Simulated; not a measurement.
Values are calculated unless marked as measured or tabulated.
The krypton ion Kr2+, configuration [Ar] 3d9 4s2 4p5 (not the ground configuration). Level of theory: scalar-relativistic Kohn-Sham, PBE, spin-unpolarised, spherical densities, point nucleus (a radial shooting solver on a logarithmic mesh with Libxc functionals).

Local quantities along the radius. ELF = 1/(1 + alpha^2) is the electron localisation function; alpha = (tau - tau_W)/tau_unif compares the Pauli kinetic energy density with that of the uniform gas; r v_xc is r times the local exchange-correlation potential (hartree bohr); s = |grad rho|/(2 (3 pi^2)^(1/3) rho^(4/3)) is the reduced gradient; -r V(r) is the screened charge that the Kohn-Sham potential presents (atomic units). tau is taken from the large components.

r (bohr),ELF,alpha,r v_xc,s,-r V(r)
0.002866,1.000,0.02085,-0.1270,0.4955,35.60
0.003284,1.000,0.02149,-0.1381,0.4858,35.53
0.003793,1.000,0.02238,-0.1516,0.4782,35.45
0.00438,0.999,0.02354,-0.1668,0.4731,35.36
0.005058,0.999,0.02502,-0.1838,0.4705,35.26
0.005842,0.999,0.02693,-0.2028,0.4704,35.13
0.006747,0.999,0.02938,-0.2238,0.4728,34.99
0.007791,0.999,0.03255,-0.2467,0.4777,34.83
0.008998,0.999,0.03669,-0.2716,0.4854,34.65
0.01039,0.998,0.04217,-0.2983,0.4961,34.43
0.012,0.998,0.04958,-0.3265,0.5101,34.19
0.01375,0.997,0.05913,-0.3541,0.5267,33.93
0.01588,0.995,0.07326,-0.3839,0.5483,33.62
0.01834,0.991,0.09370,-0.4134,0.5744,33.27
0.02118,0.985,0.1241,-0.4417,0.6053,32.87
0.02446,0.972,0.1708,-0.4676,0.6408,32.42
0.02825,0.944,0.2441,-0.4900,0.6795,31.93
0.03262,0.885,0.3609,-0.5080,0.7176,31.37
0.03768,0.771,0.5451,-0.5212,0.7463,30.76
0.04351,0.599,0.8183,-0.5303,0.7500,30.07
0.05025,0.425,1.162,-0.5362,0.7074,29.32
0.05803,0.320,1.458,-0.5424,0.6061,28.49
0.06649,0.301,1.524,-0.5597,0.4759,27.65
0.07679,0.364,1.321,-0.6079,0.3543,26.70
0.08868,0.499,1.002,-0.6829,0.2938,25.70
0.1024,0.648,0.7365,-0.7614,0.2982,24.62
0.1183,0.750,0.5779,-0.8268,0.3481,23.46
0.1366,0.788,0.5187,-0.8701,0.4253,22.23
0.1578,0.761,0.5607,-0.8858,0.5166,20.94
0.1822,0.641,0.7476,-0.8735,0.6019,19.58
0.2104,0.430,1.150,-0.8411,0.6323,18.18
0.243,0.270,1.642,-0.8055,0.5363,16.73
0.2784,0.259,1.692,-0.8210,0.3524,15.37
0.3215,0.395,1.237,-0.9349,0.2214,13.97
0.3713,0.602,0.8125,-1.052,0.2234,12.58
0.4288,0.736,0.5995,-1.138,0.3040,11.21
0.4952,0.778,0.5343,-1.171,0.4203,9.905
0.5719,0.749,0.5791,-1.145,0.5610,8.709
0.6605,0.630,0.7671,-1.067,0.7195,7.636
0.7628,0.405,1.212,-0.9593,0.8513,6.685
0.881,0.219,1.887,-0.8592,0.8320,5.846
1.017,0.204,1.976,-0.8165,0.6140,5.134
1.175,0.391,1.248,-0.8947,0.4503,4.603
1.346,0.666,0.7088,-0.9638,0.4733,4.164
1.555,0.811,0.4820,-0.9865,0.6177,3.745
1.795,0.834,0.4456,-0.9466,0.8430,3.378
2.074,0.786,0.5210,-0.8459,1.166,3.064
2.395,0.660,0.7185,-0.7069,1.647,2.803
2.766,0.439,1.131,-0.5891,2.407,2.625
3.194,0.198,2.016,-0.5197,3.704,2.531
3.689,0.056,4.111,-0.4390,6.114,2.442
4.26,0.010,9.812,-0.3180,10.96,2.319
4.92,0.001,28.12,-0.1965,21.53,2.197
5.637,0.000,92.19,-0.1099,44.85,2.110

On this mesh the ELF has minima near r = 0.066, 0.28, 1.0 bohr, which separate the shells, and maxima near 0.14 (0.79), 0.50 (0.78), 1.8 (0.83).

The run behind this took 0.11 s of wall time on one thread (processor not recorded).
